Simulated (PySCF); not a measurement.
Geometry (Å), X unknown:
```tsv
atom	x	y	z
X1	0.00	0.00	0.00
Si2	-0.01	-0.01	2.49
H3	-1.39	-0.22	3.06
H4	0.49	1.28	3.06
H5	0.85	-1.10	3.06
Si6	0.01	0.02	-2.48
H7	-0.32	-1.32	-3.07
H8	1.34	0.41	-3.04
H9	-0.99	0.98	-3.04
C10	1.93	-0.02	0.02
O11	3.07	-0.03	0.02
C12	-1.94	0.01	-0.02
O13	-3.07	0.02	-0.03
C14	0.01	1.93	0.01
O15	0.02	3.07	0.02
C16	-0.02	-1.94	0.01
O17	-0.03	-3.08	0.01
```

Total charge 0, multiplicity 1, PBE0-D3(BJ)/def2-SVP geometry.

GIAO shieldings of the other atoms, PBE0, x2c-TZVPall-2c with free s on X and pcSseg-1 elsewhere, two-component X2C with screened spin–orbit coupling, gas phase (PySCF).

```json
{"atoms": "Si2/Si6", "spin-free (ppm)": "441.8", "with spin–orbit (ppm)": "468.5"}
{"atoms": "O11/O13/O15/O17", "spin-free (ppm)": "-107.7", "with spin–orbit (ppm)": "-106.7"}
{"atoms": "C10/C12/C14/C16", "spin-free (ppm)": "-40.4", "with spin–orbit (ppm)": "-29.1"}
{"atoms": "H3/H4/H5/H7/H8/H9", "spin-free (ppm)": "27.40", "with spin–orbit (ppm)": "27.51"}
```

The difference holds spin–orbit coupling and the nuclei's own spin-dependent field terms, which count from fluorine on.

Question: What is X, and roughly what is its own shielding with spin–orbit coupling?

Answer: X is ruthenium (Ru); σ = 1494 ppm at X1. The compound is `[O+]#[C-]->[Ru]([SiH3])([SiH3])(<-[C-]#[O+])(<-[C-]#[O+])<-[C-]#[O+]`, C₄H₆O₄RuSi₂.

Time and hardware: of two timed runs behind this (inputs of 17 atoms), the shorter needed 4.2 min of wall time and the longer 15 min, on one thread of Arm Neoverse V1. The hosts were shared with other jobs.
